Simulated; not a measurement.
Ni, configuration [Ar] 3d8 4s2. Calculated with a radial shooting solver on a logarithmic mesh with Libxc functionals: non-relativistic Kohn-Sham, PBE, spin-polarised, spherical densities, point nucleus; open shells are filled with parallel spins first.

Local quantities along the radius. ELF = 1/(1 + alpha^2) is the electron localisation function; alpha = (tau - tau_W)/tau_unif compares the Pauli kinetic energy density with that of the uniform gas (summed over spins); -r V(r) is the screened charge that the Kohn-Sham potential of spin up presents (atomic units); s = |grad rho|/(2 (3 pi^2)^(1/3) rho^(4/3)) is the reduced gradient.

r (bohr)    ELF    alpha  -r V(r)       s
0.00207   1.000  0.01523    27.82  0.3821
0.00239   1.000  0.01560    27.78  0.3844
0.00276   1.000  0.01604    27.74  0.3870
0.003188  1.000  0.01657    27.70  0.3901
0.003682  1.000  0.01719    27.65  0.3936
0.004252  1.000  0.01795    27.59  0.3978
0.00491   1.000  0.01887    27.52  0.4026
0.005671  1.000  0.01998    27.43  0.4082
0.006549  1.000  0.02136    27.34  0.4148
0.007564  0.999  0.02307    27.23  0.4224
0.008805  0.999  0.02536    27.10  0.4320
0.01017   0.999  0.02813    26.96  0.4427
0.01174   0.999  0.03173    26.79  0.4553
0.01356   0.999  0.03646    26.60  0.4701
0.01566   0.998  0.04281    26.39  0.4877
0.01809   0.997  0.05155    26.14  0.5084
0.02089   0.996  0.06385    25.86  0.5329
0.02413   0.993  0.08169    25.55  0.5618
0.02786   0.988   0.1083    25.19  0.5956
0.03218   0.978   0.1494    24.79  0.6343
0.03716   0.956   0.2146    24.35  0.6773
0.04292   0.907   0.3202    23.85  0.7213
0.04957   0.806   0.4914    23.31  0.7588
0.05725   0.636   0.7564    22.71  0.7747
0.06611   0.446    1.115    22.05  0.7460
0.07635   0.318    1.465    21.32  0.6536
0.08818   0.281    1.598    20.54  0.5108
0.1018    0.335    1.410    19.72  0.3748
0.1176    0.469    1.065    18.86  0.3008
0.1358    0.631   0.7651    17.95  0.2979
0.1569    0.750   0.5770    16.97  0.3461
0.1826    0.809   0.4858    15.89  0.4313
0.2109    0.807   0.4896    14.82  0.5341
0.2436    0.728   0.6116    13.72  0.6481
0.2813    0.525   0.9517    12.59  0.7397
0.3249    0.283    1.591    11.43  0.7219
0.3752    0.190    2.064    10.25  0.5194
0.4333    0.262    1.680    9.152  0.2845
0.5004    0.477    1.047    8.070  0.2116
0.5779    0.675   0.6939    6.977  0.2645
0.6674    0.762   0.5594    5.922  0.3644
0.7708    0.773   0.5421    4.945  0.4811
0.8901    0.729   0.6094    4.082  0.6102
1.028     0.626   0.7723    3.346  0.7506
1.187     0.468    1.067    2.733  0.8915
1.371     0.306    1.506    2.231   1.002
1.583     0.206    1.962    1.826   1.040
1.829     0.182    2.122    1.509   1.008
2.112     0.225    1.858    1.269  0.9729
2.439     0.334    1.413    1.083   1.009
2.817     0.485    1.030   0.9270   1.146
3.253     0.626   0.7724   0.7866   1.395
3.787     0.729   0.6097   0.6493   1.807
4.374     0.783   0.5267   0.5422   2.401
5.051     0.804   0.4937   0.4673   3.322
5.833     0.796   0.5070   0.4056   4.844
6.737     0.748   0.5797   0.3296   7.519
7.78      0.639   0.7516   0.2404   12.49
8.985     0.443    1.121   0.1569   22.35
10.38     0.209    1.944  0.09230   43.43

On this mesh the ELF has minima near r = 0.088, 0.38, 1.8 bohr, which separate the shells, and maxima near 0.18 (0.81), 0.77 (0.77), 5.1 (0.80).

Cost: the run behind this took 0.16 s (wall time) on one thread (processor not recorded).
